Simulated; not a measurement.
`CCO[SiH2]OC` + `BO` → `CO[SiH2]BO` + `CCO`  (formal exchange of groups at the Si–O bond)

Program: an electronic-structure code. Geometries: PBE0-D4/def2-TZVP. ΔE: electronic, gas phase. CBS: MP2 limit from def2 TZ/QZ plus the TZ coupled-cluster correction, frozen cores. This one scheme is used for every species. Functionals use def2-TZVPP. B3LYP here is the variant with VWN-RPA as its local correlation; programs differ in this. Each species was taken in one conformer, which may not be the lowest.

| level | ΔE (kcal/mol) | difference from CCSD(T)/CBS |
| --- | --- | --- |
| PBE-D4 | 26.4 | -5.4 |
| B3LYP-D4 | 31.9 | 0.1 |
| ωB97M-V | 32.0 | 0.2 |
| PBE | 25.9 | -5.9 |
| r2SCAN | 30.3 | -1.5 |
| B3LYP | 31.2 | -0.6 |
| SCS-MP2/def2-TZVPP | 34.2 | 2.4 |
| CCSD(T)/def2-TZVPP | 31.8 | 0.0 |
| HF/CBS(def2) | 37.6 | 5.8 |
| MP2/CBS(def2) | 33.8 | 2.0 |
| CCSD(T)/CBS | 31.8 | 0 |

Largest T1 diagnostic among the species: 0.014.

From PBE to PBE0 (25 % exact exchange), in def2-TZVPP and without D4, ΔE moves by +2.0 kcal/mol. In def2-TZVPP, CCSD(T) changes the Hartree–Fock value by −5.3 kcal/mol (the triples alone add −0.6 kcal/mol) and MP2 changes it by −3.3 kcal/mol.

CCSD(T)/CBS has its own doubt, a few kJ/mol and more with outer-core shells, so smaller differences from it don't rank the levels.

Wall-clock times of runs on species here: PBE0-D4/def2-TZVP vibrational analysis (3 runs), 13 to 77 s each. They ran on 2 to 3 threads (processor not recorded), plus one NVIDIA H100 GPU for one of the runs. Some shared GPUs; development build.
